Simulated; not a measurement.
Results of a calculation; reference values are marked as such.
All-electron atom: Cl III in [Ne] 3s2 3p3. Code: a radial shooting solver on a logarithmic mesh with Libxc functionals. Model: non-relativistic Kohn-Sham, BP86, spin-polarised, spherical densities, point nucleus; open shells are filled with parallel spins first.

Unscreened Slater integrals over Kohn-Sham orbitals (eV). They are taken over the spin-up orbitals. Empty in this configuration: 3d.

integral,value
"F0(3p,3p)",15.476
"F2(3p,3p)",7.8828
"F0(3p,3s)",16.186
"G1(3p,3s)",10.822
"F0(3p,2p)",20.969
"F2(3p,2p)",3.7383
"G0(3p,2p)",1.5076
"G2(3p,2p)",1.5145
"F0(3p,2s)",20.691
"G1(3p,2s)",1.1561
"F0(3p,3d)",13.415
"F2(3p,3d)",6.4585
"G1(3p,3d)",8.1073
"G3(3p,3d)",4.8822
"F0(3s,3s)",17.008
"F0(3s,2p)",22.545
"G1(3s,2p)",1.7436
"F0(3s,2s)",22.315
"G0(3s,2s)",1.3953
"F0(3s,3d)",13.900
"G2(3s,3d)",6.0350
"F0(2p,2p)",61.314
"F2(2p,2p)",28.465
"F0(2p,2s)",57.681
"G1(2p,2s)",34.032
"F0(2p,3d)",16.350
"F2(2p,3d)",2.1893
"G1(2p,3d)",1.2698
"G3(2p,3d)",0.71222
"F0(2s,2s)",55.282
"F0(2s,3d)",16.333
"G2(2s,3d)",1.0574
"F0(3d,3d)",11.974
"F2(3d,3d)",5.7866
"F4(3d,3d)",3.6555

Derived for the open shells (J is the average intra-shell exchange parameter used in DFT+U). 3p: J = F2/5 = 1.577 eV.

Timing: the calculation behind this took 0.1 s of wall time on one thread of Arm Neoverse V2. The host was shared with other jobs.
